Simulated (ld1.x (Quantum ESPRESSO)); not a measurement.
How hard is this uranium TM potential?

uranium, norm-conserving Troullier–Martins (Kleinman–Bylander form), made with ld1.x (Quantum ESPRESSO) 7.5 (LDA (PZ), scalar-relativistic). Core [Rn], reference 5f3 6d1 7s2 7p0. Waves: 7p (bound, empty): rc 4.02 bohr; 6d (bound): rc 2.45 bohr; 5f (bound): rc 1.50 bohr; 7s (bound): rc 3.15 bohr. Local part: the s channel. Core correction: Bessel-smoothed model core, default radius (core density twice the valence density).

The pseudo-atom Hamiltonian at the reference potential is diagonalised in spherical Bessel functions j_l(qr) that vanish at 20 bohr, with q² up to the cutoff. All-electron valence levels (Ry): 7p -0.0900, 6d -0.1819, 5f -0.2561, 7s -0.3237.

Problem. How do the lowest levels (Ry) of each channel move with the cutoff, and are there ghosts?

Solution.

| cutoff (Ry) | p #1 | d #1 | f #1 | f #2 | s #1 | s #2 | Σ f·Δε (mRy) |
| --- | --- | --- | --- | --- | --- | --- | --- |
| 8 | -0.0899 | -0.1783 | 0.0964 | 0.2021 | -0.3231 | 0.0008 | 1062.3 |
| 15 | -0.0900 | -0.1812 | 0.0964 | 0.2020 | -0.3235 | 0.0007 | 1058.5 |
| 25 | -0.0900 | -0.1819 | 0.0964 | 0.2016 | -0.3236 | 0.0007 | 1057.5 |
| 40 | -0.0900 | -0.1819 | 0.0962 | 0.1994 | -0.3237 | 0.0007 | 1056.9 |
| 55 | -0.0900 | -0.1819 | 0.0323 | 0.0986 | -0.3237 | 0.0007 | 865.1 |
| 80 | -0.0900 | -0.1819 | -0.2299 | 0.0969 | -0.3237 | 0.0007 | 78.4 |
| 110 | -0.0900 | -0.1819 | -0.2556 | 0.0969 | -0.3237 | 0.0007 | 1.4 |
| 160 | -0.0900 | -0.1819 | -0.2560 | 0.0969 | -0.3237 | 0.0007 | 0.1 |
| 400 | -0.0900 | -0.1819 | -0.2561 | 0.0969 | -0.3237 | 0.0007 | 0.0 |

Result: no extra level below or beside the all-electron valence levels (p, d, f, s tested); 10 mRy is reached at 100 Ry and 1 mRy at 120 Ry.

1 of 9 tests not solved or not reliable.

The run behind this took 2.6 s (wall time) on one thread (processor not recorded).
